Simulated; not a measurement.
`[CH3][InH]/[CH]=C\F` + `[SiH3]P` → `[CH3][InH][PH2]` + `F/C=C/[SiH3]`  (redistribution)

Program: an electronic-structure code. Geometries: PBE0-D4/def2-TZVP. ΔE: electronic, gas phase. CCSD(T)/CBS adds triple-zeta CCSD(T) − MP2 to the extrapolated MP2 energy (def2 sets, frozen cores). This one scheme is used for every species. Double bonds are as drawn, so ΔE can hold a change between cis and trans. def2 core potentials past Kr. For In outer-core shells are correlated without core-valence functions, which leaves a few kJ/mol of doubt a bond. Each species was taken in one conformer, which may not be the lowest.

```json
{"species": "`[CH3][InH]/[CH]=C\\F`", "CCSD/CBS(def2) energy (Eh)": "-407.28373"}
{"species": "`[SiH3]P`", "CCSD/CBS(def2) energy (Eh)": "-632.99752"}
{"species": "`[CH3][InH][PH2]`", "CCSD/CBS(def2) energy (Eh)": "-572.37823"}
{"species": "`F/C=C/[SiH3]`", "CCSD/CBS(def2) energy (Eh)": "-467.91969"}
```

Q: Work out ΔE.

A: ΔE = (-572.37823) + (-467.91969) − (-407.28373) − (-632.99752) = -0.01667 Eh = -0.45 eV. CCSD(T)/CBS gives -0.44 eV.

Largest T1 diagnostic among the species: 0.013.

Leaving LDA and LC-ωPBE aside and taking each functional with its dispersion term where it has one, the values, not all of them listed here, spread over 0.06 eV, from BHLYP-D4 to ωB97X-V. In def2-TZVPP, CCSD(T) changes the Hartree–Fock value by +0.09 eV (the triples alone add +0.01 eV) and MP2 changes it by +0.08 eV.

Wall-clock times of runs on species here (7 to 11 atoms): LC-wPBE/def2-TZVPP single point (4 runs), 2.6 to 3.7 s each; BHLYP-D4/def2-TZVPP single point (4 runs), 3.2 to 6.5 s each; PBE0-D4/def2-TZVP relaxation (4 runs), 15 s to 2.5 min each; PBE0-D4/def2-TZVP vibrational analysis (4 runs), 87 s to 3.4 min each. They ran on 2 to 4 threads of Arm Neoverse V1 or Arm Neoverse V2 (where recorded). Some hosts were shared with other jobs. The program was a development build.
